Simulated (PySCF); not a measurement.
# From computed data to an observable: refractive index and permittivity of the vapour

Ga2(mu-F)2(H)4 (F₂Ga₂H₄), SMILES [GaH2][F].[F][GaH2] (of the two monomers; the molecule is their bridged dimer), neutral, multiplicity 1.

Geometry: B3LYP-D3(BJ)/def2-SVP. The isomer is the one that the SMILES or the coordinates give; other isomers of the formula were not compared.

M06-2X/def2-TZVP (PySCF) gives a mean static polarisability of 52.9 bohr³ and a dipole moment of 0.00 D. Take an ideal gas at 298.15 K and 0.01 bar, whether or not the substance is that volatile.

Q: Work out n − 1 in the optical limit and the static ε − 1.

A: 
Polarisability volume α' = 52.9 × 0.148185 = 7.84 Å³. Number density N = p/kT = 2.43e-7 Å⁻³.
Dilute limit of Lorentz–Lorenz: n − 1 = 2π N α' = 1.2e-5.
Orientation term of Debye: μ²/(3kT) = 8.098 Å³ × μ²(D²) = 0.00 Å³.
ε − 1 = 4π N (α' + μ²/3kT) = 2.4e-5. With no permanent dipole, ε equals n² in this model. Vibrational polarisation and dispersion are left out.
